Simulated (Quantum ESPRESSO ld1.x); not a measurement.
The run below uses ld1.x (Quantum ESPRESSO 7.5).

```
 &input
    zed=86.0,
    iswitch=1,
    rel=2,
    dft='PW91',
    config='[Kr] 4d7 5s0 5p0 4f0',
    rel_dist='energy',
    verbosity='high',
    lsmall=.true.,
    prefix='ld1',
    max_out_wfc=37,
    file_charge='ld1.rho',
 /
```

Output (excerpt):

```
     Program LD1 v.7.5 starts

     --------------------------- All-electron run ----------------------------

     dirac relativistic calculation

     atomic number is 86.00
     dft =PW91   lsd =0 sic =0 latt =0  beta=0.20 tr2=1.0E-14
     Exchange-correlation= PW91
                           (   1   4   2   2   0   0   0)
     mesh =2133 r(mesh) =  99.64887 a.u. xmin = -8.00 dx = 0.00800
     1 Ry =  13.60569312 eV, c = 137.03599908

     n l j   nl                  e(Ry)          e(Ha)          e(eV)
     Spin orbit split results
     1 0 0.5 1S 1( 2.00)   -7381.467748563   -3690.733874282-100429.9849842
     2 0 0.5 2S 1( 2.00)   -1461.335655299    -730.667827650 -19882.4844757
     2 1 0.5 2P 1( 2.00)   -1411.157472930    -705.578736465 -19199.7755249
     2 1 1.5 2P 1( 4.00)   -1208.873291981    -604.436645990 -16447.5590353
     3 0 0.5 3S 1( 2.00)    -465.017355755    -232.508677877  -6326.8834393
     3 1 0.5 3P 1( 2.00)    -442.713930742    -221.356965371  -6023.4298830
     3 1 1.5 3P 1( 4.00)    -396.078939257    -198.039469629  -5388.9285000
     4 0 0.5 4S 1( 2.00)    -204.103736621    -102.051868311  -2776.9728057
     4 1 0.5 4P 1( 2.00)    -194.268007682     -97.134003841  -2643.1508961
     4 1 1.5 4P 1( 4.00)    -179.827879659     -89.913939829  -2446.6829456
     3 2 1.5 3D 1( 4.00)    -360.535404619    -180.267702310  -4905.3340752
     3 2 2.5 3D 1( 6.00)    -350.748614562    -175.374307281  -4772.1780130
     4 2 1.5 4D 1( 4.00)    -164.361265026     -82.180632513  -2236.2489332
     4 2 2.5 4D 1( 3.00)    -161.383027011     -80.691513506  -2195.7279408
     5 0 0.5 5S 1( 0.00)    -113.506737012     -56.753368506  -1544.3378312
     5 1 0.5 5P 1( 0.00)    -108.865966515     -54.432983257  -1481.1969319
     5 1 1.5 5P 1( 0.00)    -102.939423001     -51.469711500  -1400.5621996
     4 3 2.5 4F 1( 0.00)    -142.964472211     -71.482236105  -1945.1307364
     4 3 3.5 4F 1( 0.00)    -142.081532937     -71.040766469  -1933.1177356
     Averaged results
     1 0     1S 1( 2.00)   -7381.467748563   -3690.733874282-100429.9849842
     2 0     2S 1( 2.00)   -1461.335655299    -730.667827650 -19882.4844757
     2 1     2P 1( 6.00)   -1276.301352297    -638.150676149 -17364.9645318
     3 0     3S 1( 2.00)    -465.017355755    -232.508677877  -6326.8834393
     3 1     3P 1( 6.00)    -411.623936419    -205.811968210  -5600.4289610
     4 0     4S 1( 2.00)    -204.103736621    -102.051868311  -2776.9728057
     4 1     4P 1( 6.00)    -184.641255666     -92.320627833  -2512.1722624
     3 2     3D 1(10.00)    -354.663330585    -177.331665293  -4825.4404379
     4 2     4D 1( 7.00)    -162.574322217     -81.287161108  -2211.9363378
     5 0     5S 1( 0.00)    -113.506737012     -56.753368506  -1544.3378312
     5 1     5P 1( 0.00)    -104.914937505     -52.457468753  -1427.4404437
     4 3     4F 1( 0.00)    -142.459935483     -71.229967742  -1938.2661645

     final scf error:  1.8E-15 reached in  19 iterations

     Etot =  -44877.144209 Ry,  -22438.572105 Ha, -610584.652349 eV

     Ekin =   53719.754506 Ry,   26859.877253 Ha,  730894.494451 eV
     Encl = -108045.974940 Ry,  -54022.987470 Ha,-1470040.378207 eV
     Eh   =   10140.134487 Ry,    5070.067244 Ha,  137963.558059 eV
     Exc  =    -691.058263 Ry,    -345.529131 Ha,   -9402.326653 eV
```

Run on one thread of a shared host, so times are rough (Intel(R) Xeon(R) Processor @ 2.60GHz): 0.43 s of CPU time, 1.7 s wall, 19 iterations on 2133 mesh points.
